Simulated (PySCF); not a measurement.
**Molecular orbitals of ThSi**

ωB97X at R = 2.639 Å; basis Th ANO-RCC-VDZP, Si ANO-RCC-VDZP; spin-free X2C with a Gaussian nucleus; PySCF 2.14. State: triplet, about 0.2 electrons in the 5f shell (Mulliken). Only the outer orbitals are listed, counted within each symmetry.

```tsv
spin	orbital	occ.	ε (eV)	on Th (%)	main shells (%)
α	18σ	1	-28.55	96	96 Th p
α	10π	1	-28.40	100	100 Th p
α	10π	1	-28.14	100	100 Th p
α	19σ	1	-14.77	21	79 Si s, 9 Th d
α	20σ	1	-7.92	34	57 Si p, 21 Th d, 12 Th s
α	11π	1	-7.72	44	54 Si p, 36 Th d
α	11π	1	-7.16	47	51 Si p, 40 Th d
α	21σ	1	-6.63	99	67 Th s, 29 Th d
α	5δ	0	-0.19	98	86 Th d, 10 Th p
α	5δ	0	-0.14	99	99 Th d
α	12π	0	-0.05	89	48 Th p, 39 Th d, 10 Si p
β	10π	1	-28.03	100	100 Th p
β	10π	1	-27.89	100	100 Th p
β	18σ	1	-27.77	97	97 Th p
β	19σ	1	-12.90	20	80 Si s, 9 Th s
β	11π	1	-6.68	53	48 Th d, 45 Si p
β	20σ	1	-6.43	88	78 Th s, 9 Si p, 8 Th p
β	11π	0	-0.98	50	50 Si p, 45 Th d
β	21σ	0	-0.73	62	52 Th d, 39 Si p
β	5δ	0	0.02	99	99 Th d
```

Problem. Which are the highest filled and the lowest empty level, where do they sit, and how wide is the gap?

Solution. Highest filled β 20σ at -6.43 eV (in %: 78 Th s, 9 Si p, 8 Th p); lowest empty β 11π at -0.98 eV (in %: 50 Si p, 45 Th d); the gap at ωB97X is 5.45 eV.

```
bond order (Mayer)                               : 2.49
⟨S²⟩                                             : 2.059
charge on Th (Mulliken, basis-dependent)         : 0.00
charge on Th (Löwdin, basis-dependent)           : -0.05
dipole moment (positive dipole means Th(−)Si(+)) : -3.28 D
```

These are scalar-relativistic numbers at best; spin–orbit coupling would shift them, the dissociation energy most. The state is the lowest single determinant that the PBE0 search found; with open d or f shells the true ground state can be another one.
